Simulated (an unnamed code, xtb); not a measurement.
One start relaxed at several levels (xtb for GFN2-xTB, else the unnamed code in def2-TZVP; correlated levels with the program's default frozen cores; the unnamed code runs restricted): [GeH3O3]+ (intended: bonds 3 Ge–O, 3 H–O), torsions set: O1-Ge2-O3-H6 = 60 deg, O1-Ge2-O4-H7 = 180 deg.

```xyz
7

O      0.7780    -1.4429    -0.0168
Ge     0.0825     0.0377    -0.1686
O     -1.4125     0.2708     0.5212
O      1.0168     1.0984    -1.0150
H      0.3673    -2.1761     0.4688
H     -1.6688     0.1900     1.4508
H      0.8368     2.0220    -1.2404
```
Charge +1, spin multiplicity 1.

MP2 started from a stationary point reached with PBE0/def2-TZVP. Bonds are judged by distance (1.2 times the sum of covalent radii, 1.32 for bridging hydrogen, 1.5 where pieces are held stiffly; atoms across a flat four-ring of two O, N, S or halogen bridges, and doubly bridged s-block atoms, are not joined).

| level | first stationary point | lowering from it (kcal/mol) | final structure | point group | Ge–O bonds (Å) | O–H bonds (Å) | lowest mode (cm⁻¹) | rough cost (core-s, shared machine) |
|---|---|---|---|---|---|---|---|---|
| GFN2-xTB | minimum | 0.0 | same bonds | Cs | 1.643 to 1.662 | 0.967 to 0.971 | 166 | - |
| PBE | minimum | 0.0 | same bonds | Cs | 1.714 to 1.729 | 0.980 to 0.982 | 184 | 50 |
| PBE0 | minimum | 0.0 | same bonds | Cs | 1.689 to 1.700 | 0.967 to 0.969 | 209 | 80 |
| MP2 | minimum | 0.0 | same bonds | Cs | 1.690 to 1.701 | 0.973 to 0.975 | 214 | 200 (from a pre-relaxed start) |
